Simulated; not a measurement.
All-electron atom: Eu+ in [Kr] 4d10 4f7 5s1.75 5p6 6s1 5f0.25 (fractional occupations, a model configuration). Method: scalar-relativistic Kohn-Sham, PBE, spin-polarised, spherical densities, point nucleus; open shells are filled with parallel spins first (spin-orbit coupling, left out, can overturn this in heavy ions); computed with a radial shooting solver on a logarithmic mesh with Libxc functionals.

Normalised radial functions P(r) = r R(r), r in bohr:

```
   r/bohr * 5s down, o 4f up (the largest magnitude, 1.02, reaches the edge; | marks zero, & curves that meet)
0.0007987                             o*
 0.001118                             o*
 0.001564                             o *
 0.002206                             o *
 0.003087                             o  *
  0.00432                             o  *
 0.006045                             o   *
 0.008527                             o   *
  0.01193                             o   *
   0.0167                             o  *
  0.02336                             o*
  0.03269                           * o
  0.04612                        *    o
  0.06453                       *     o
   0.0903                         *   |o
   0.1264                             |  o*
   0.1782                             |      o *
   0.2494                             |    *        o
    0.349                    *        |                    o
   0.4884                *            |                          o
   0.6835                             |*                         o
   0.9641                             |                    *o
    1.349                             |              o          *
    1.888                             |        o      *
    2.642                             |   o *
    3.726                             |*o
    5.214                             &
    7.297                             &
    10.21                             &
    14.29                             &
    20.15                             &
     28.2                             &
```

5s down: eigenvalue -50.896 eV, 4 radial nodes at r = 0.0272, 0.108, 0.282, 0.671 bohr, <r> = 1.39 bohr, 90 % of the charge inside 2.01 bohr. 4f up: eigenvalue -12.842 eV, 0 radial nodes, <r> = 0.936 bohr, 90 % of the charge inside 1.63 bohr.

Time and hardware: the run behind this took 0.31 s of wall time on one thread (processor not recorded).
